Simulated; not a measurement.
Polarisabilities and homonuclear dispersion coefficients (atomic units). Level of theory: scalar-relativistic Kohn-Sham, LDA (Slater exchange, VWN5 correlation), spin-polarised, spherical densities, finite nucleus; open shells are filled with parallel spins first (spin-orbit coupling, left out, can overturn this in heavy ions); Fermi nuclear charge, rms radius of each element as measured or else 0.836 A^(1/3) + 0.57 fm (a radial shooting solver on a logarithmic mesh with Libxc functionals). Response by self-consistent Sternheimer equations with the Hartree and adiabatic LDA kernel, the relativistic mass of each level held fixed and spin-orbit coupling left out. For heavy and open-shell atoms this level of theory can miss by tens of per cent. "Uncoupled" leaves out the induced potential. Quadrupole and octupole values are given only where no p, d or f shell is open.

species	configuration	alpha1 (bohr^3)	alpha1, uncoupled	alpha2 (bohr^5)	alpha3 (bohr^7)	C6	C8	recommended alpha1
Th+	[Rn] 6d1 7s2	81.90	136.6	-	-	1158	-	-
Tl2+	[Xe] 4f14 5d10 6s1	11.73	20.48	42.41	313.0	76.11	1419	-
Ta	[Xe] 4f14 5d3 6s2	77.30	160.3	-	-	967.5	-	74 +/- 20
Ba3+	[Kr] 4d10 5s2 5p5	8.261	13.99	-	-	52.00	-	-
Ag3+	[Kr] 4d8	4.163	6.202	-	-	18.93	-	-

Recommended values: Schwerdtfeger and Nagle, table of static dipole polarisabilities (2023 update), measured or computed.

Cost: 5 timed runs behind this took 2.1 to 8.9 s of wall time each (median 2.8 s), on one thread (processor not recorded).
